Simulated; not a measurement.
Calculated with a radial shooting solver on a logarithmic mesh with Libxc functionals: scalar-relativistic Kohn-Sham, LDA (Slater exchange, Perdew-Wang correlation), spin-polarised, spherical densities, finite nucleus; open shells are filled with parallel spins first (spin-orbit coupling, left out, can overturn this in heavy ions); Fermi nuclear charge, rms radius of each element as measured or else 0.836 A^(1/3) + 0.57 fm. Response by self-consistent Sternheimer equations with the Hartree and adiabatic LDA kernel, the relativistic mass of each level held fixed and spin-orbit coupling left out. For heavy and open-shell atoms this level of theory can miss by tens of per cent. Estimate the static dipole polarisabilities of Xe+ ([Kr] 4d10 5s2 5p5) and Ho ([Xe] 4f11 6s2) and the C6 coefficients of the three pairs.

Answer. alpha = 18.20 and 140.1 bohr^3; C6 = 158.4 (Xe+-Xe+), 453.5 (Xe+-Ho), 1999 (Ho-Ho) hartree bohr^6.

Run times: of two timed runs behind this, the shorter needed 1 s of wall time and the longer 3.9 s, on one thread (processor not recorded).
